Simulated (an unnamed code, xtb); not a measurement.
## Relative energy of two isomers of C3H6Si

Structure X: `C=C1C[SiH2]1`, a singlet. Structure Y: `C#CC[SiH3]`, a singlet. Both are isolated molecules in the gas phase, relaxed with PBE-D3(BJ)/def2-SVP.

**Question.** Estimate which is lower in electronic energy at CCSD(T)/def2-SVP + ΔMP2/def2-TZVPP, and by roughly how much.

**Answer.** The CCSD(T)/def2-SVP + ΔMP2/def2-TZVPP calculation puts structure Y lower, by 25.3 kJ/mol.

The same difference at several levels:

```csv
level,geometry,E(Y) − E(X) (kJ/mol),departure from the last row (kJ/mol),"job, with rough time for the two"
GFN2-xTB,GFN2-xTB,−60.2,−35.0,optimisation
HF/STO-3G,GFN2-xTB,−80.3,−55.0,"single point, 0.32 s"
r2SCAN-D4/def2-SVP,GFN2-xTB,−3.0,+22.3,"single point, 2.8 s"
PBE-D3(BJ)/def2-SVP,PBE-D3(BJ)/def2-SVP,+2.0,+27.3,"optimisation, 20 s"
HF/def2-SVP,PBE-D3(BJ)/def2-SVP,−48.2,−23.0,part of the CCSD(T) run
MP2/def2-SVP,PBE-D3(BJ)/def2-SVP,−34.9,−9.7,part of the CCSD(T) run
CCSD(T)/def2-SVP,PBE-D3(BJ)/def2-SVP,−27.3,−2.0,single point
CCSD(T)/def2-SVP + ΔMP2/def2-TZVPP,PBE-D3(BJ)/def2-SVP,−25.3,,"single point, 20 s"
```

As drawn, Y has 1 C≡C, 1 Si–H in place of 1 C=C, 1 C–Si, 1 C–H. Structure X has a 3-membered ring, Y no ring.

PBE-D3(BJ)/def2-SVP finds them nearly level. The largest departure from CCSD(T)/def2-SVP + ΔMP2/def2-TZVPP is that of HF/STO-3G, 55.0 kJ/mol. The last row adds to CCSD(T) the change of the MP2 difference between the two basis sets, here +2.0 kJ/mol.

With harmonic frequencies from PBE-D3(BJ)/def2-SVP (ideal gas, rigid rotor, one conformer each, 298.15 K, 1 atm): the zero-point term adds −6.6 kJ/mol; ΔH is −30.3 and ΔG −34.1 kJ/mol.

The correlated steps freeze 8 core orbitals. Codes used: unnamed code, xtb 6.7.1; the last row on 2 threads of Intel(R) Xeon(R) Processor @ 2.70GHz on a shared host.
